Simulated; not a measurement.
`[SiH3]OBC=S` + silanol → `[SiH3]OBO[SiH3]` + `C=S`  (ligand exchange at a B–C bond)

Isolated molecules relaxed with PBE0-D4/def2-TZVP; ΔE leaves out vibrations. CCSD(T)/CBS is the MP2 limit (def2-TZVPP, def2-QZVPP) plus CCSD(T) − MP2 in def2-TZVPP, frozen cores. This one scheme is used for every species. Functionals use def2-TZVPP. B3LYP here is the variant with VWN-RPA as its local correlation; programs differ in this. HSE06 is defined as in plane-wave codes. One conformer a species, not always the lowest.

```csv
level,ΔE (kJ/mol),difference from CCSD(T)/CBS
LDA (SPW92),-124.9,2.2
PBE-D4,-121.1,6.0
revPBE-D4,-120.5,6.6
BLYP-D4,-127.6,-0.5
r2SCAN-D4,-130.2,-3.1
B97M-V,-132.3,-5.2
PBE0-D4,-125.2,1.9
B3LYP-D4,-130.8,-3.7
r2SCANh-D4,-130.9,-3.8
r2SCAN0-D4,-132.0,-4.9
HSE06-D4,-125.0,2.1
BHLYP-D4,-136.4,-9.3
CAM-B3LYP-D4,-133.9,-6.8
ωB97X-V,-129.5,-2.4
ωB97M-V,-129.9,-2.8
PBE,-119.7,7.4
revPBE,-117.8,9.3
PBE0,-123.9,3.2
B3LYP,-128.7,-1.6
r2SCANh,-130.5,-3.4
r2SCAN0,-131.5,-4.4
HSE06,-123.8,3.3
BHLYP,-134.4,-7.3
CAM-B3LYP,-132.5,-5.4
LC-ωPBE,-127.4,-0.3
RPA@PBE/def2-TZVPP,-126.4,0.7
HF/def2-SVP,-150.3,-23.2
MP2/def2-SVP,-143.0,-15.9
CCSD/def2-SVP,-144.9,-17.8
CCSD(T)/def2-SVP,-144.1,-17.0
HF/def2-TZVPP,-141.3,-14.2
MP2/def2-TZVPP,-127.3,-0.2
CCSD/def2-TZVPP,-130.7,-3.6
CCSD(T)/def2-TZVPP,-128.9,-1.8
HF/def2-QZVPP,-142.0,-14.9
MP2/def2-QZVPP,-126.6,0.5
SCS-MP2/def2-QZVPP,-127.9,-0.8
HF/CBS(def2),-142.1,-15.0
MP2/CBS(def2),-125.5,1.6
CCSD/CBS(def2),-128.9,-1.8
CCSD(T)/CBS,-127.1,0
```

Largest T1 diagnostic among the species: 0.016.

In def2-TZVPP, CCSD(T) changes the Hartree–Fock value by +12.4 kJ/mol (the triples alone add +1.8 kJ/mol) and MP2 changes it by +13.9 kJ/mol. At CCSD(T), def2-SVP lies −17.0 kJ/mol from the extrapolated value and def2-TZVPP −1.8 kJ/mol. Leaving LDA and LC-ωPBE aside and taking each functional with its dispersion term where it has one, the values spread over 15.8 kJ/mol, from BHLYP-D4 to revPBE-D4. LDA lies −5.2 kJ/mol from PBE without D4.

CCSD(T)/CBS has its own doubt, a few kJ/mol and more with outer-core shells, so smaller differences from it don't rank the levels.

Wall times of runs on species here (4 to 12 atoms): revPBE-D4/def2-TZVPP single point (4 runs), 0.55 to 2.3 s each; PBE0-D4/def2-TZVPP single point (4 runs), 0.6 to 3.2 s each; B3LYP-D4/def2-TZVPP single point (4 runs), 0.85 to 5.5 s each; r2SCAN-D4/def2-TZVPP single point (4 runs), 1.4 to 4.8 s each; MP2/def2-QZVPP single point (3 runs), 4.3 to 24 s each; PBE0-D4/def2-TZVP vibrational analysis (4 runs), 12 s to 2.7 min each. They ran on 2 to 4 threads of various Arm Neoverse and Intel Xeon processors (where recorded). Some hosts were shared, so the times are rough. The program was a development build.
